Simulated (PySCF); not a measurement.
PySCF input file for Ga2(mu-H)2(F)4 (F4Ga2H2), SMILES [F][GaH][F].[GaH]([F])[F] (of the two monomers; the molecule is their bridged dimer), neutral, multiplicity 1, PBE/pcSseg-1. Geometry: TPSSh-D3(BJ)/def2-SVP. The isomer is the one that the SMILES or the coordinates give; other isomers of the formula were not compared.

```python
import numpy as np
from pyscf import gto, scf, dft
from pyscf.prop.nmr import rks as nmr

mol = gto.M(
    atom='''
    Ga   -0.42237711    1.42421344    0.00000000
    Ga    0.42237711   -1.42421344    0.00000000
    H     1.89418959   -1.86208479    0.00000000
    F     1.02447106    2.40507324    0.00000000
    F     0.00000000    0.00000000    1.23393579
    H    -1.89418959    1.86208479    0.00000000
    F     0.00000000    0.00000000   -1.23393579
    F    -1.02447106   -2.40507324    0.00000000
    ''',
    basis='pcSseg-1',
    charge=0,
    spin=0,
    max_memory=1600,
    verbose=3,
)
mf = dft.RKS(mol, xc='pbe')
mf.grids.level = 3
mf.conv_tol = 1e-10
mf.max_cycle = 100
mf.kernel()
n = nmr.NMR(mf)
n.verbose = 2
n.max_cycle_cphf = 60
sigma = n.kernel()
print('atom   isotropic/ppm   span/ppm')
for i, s in enumerate(sigma):
    w = np.linalg.eigvalsh((s + s.T) / 2)
    print(f'{mol.atom_symbol(i):2s}{i + 1:3d} {w.mean():14.3f} {w[2] - w[0]:11.3f}')
```

It prints:

```
converged SCF energy = -4249.13603919311
atom   isotropic/ppm   span/ppm
Ga  1       1566.332     528.755
Ga  2       1566.332     528.755
H   3         25.838      19.412
F   4        308.688     200.499
F   5        301.374     145.627
H   6         25.838      19.412
F   7        301.374     145.627
F   8        308.688     200.499
```

Self-consistency was reached.

Cost: around 60 core-seconds (rough).
